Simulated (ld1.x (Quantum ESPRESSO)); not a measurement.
Scattering properties, RRKJ potential for boron (B)

- Element: boron (B)
- Generator: ld1.x (Quantum ESPRESSO) 7.5
- Type: norm-conserving RRKJ (Kleinman–Bylander form)
- Functional: PBEsol
- Relativity: scalar-relativistic
- Frozen core: [He]
- Valence charge: 3
- Reference configuration: 2s1 2p2
- Partial waves: 2s (bound): rc 1.10 bohr; 2p (bound): rc 2.55 bohr; 3d channel at 0.45 Ry: rc 2.30 bohr
- Local potential: all-electron potential smoothed inside 2.25 bohr (lloc = -1)
- Core correction: none
- rho0: 0.02

The phase is arctan(r·u′/u) with u = r·R(r), unwrapped; energies in Ry, scanned from -3 to 5 Ry. A pole is an energy at which the radial function vanishes at the test radius. The pseudo phase is shifted by a multiple of π to meet the all-electron one at the reference energy, and phase errors are pseudo minus all-electron; the curves can meet again beyond the range given. Levels narrower than the energy grid can be missing from the lists of poles.

| channel | radius (bohr) | reference energy (Ry) | poles, all-electron | poles, pseudo | unbroken range about the reference energy with phases within 0.05 rad | phase error 1 Ry above the reference energy (rad) |
| --- | --- | --- | --- | --- | --- | --- |
| s | 2.74 | -0.72 | -0.23, 4.92 | -0.23 | below 1.7 | +0.002 |
| p | 2.74 | -0.30 | 0.22, 4.47 | 0.23 | below 1.2 | +0.015 |
| d | 2.74 | 0.45 | 2.80 | 2.82 | below 4.5 | +0.002 |

Phases in the s channel:

```tsv
E (Ry)	all-electron	pseudo
-3.00	1.328	1.329
-2.52	1.294	1.294
-2.04	1.238	1.238
-1.56	1.117	1.117
-1.08	0.589	0.590
-0.60	-1.272	-1.272
-0.12	-1.617	-1.616
0.36	-1.751	-1.749
0.84	-1.876	-1.871
1.32	-2.083	-2.066
1.80	-2.651	-2.574
2.28	-3.821	-3.719
2.76	-4.325	-4.285
3.24	-4.504	-4.481
3.72	-4.595	-4.578
4.20	-4.652	-4.638
4.68	-4.694	-4.680
```

Cost: the run behind this took 2 s of wall time on one thread (processor not recorded).
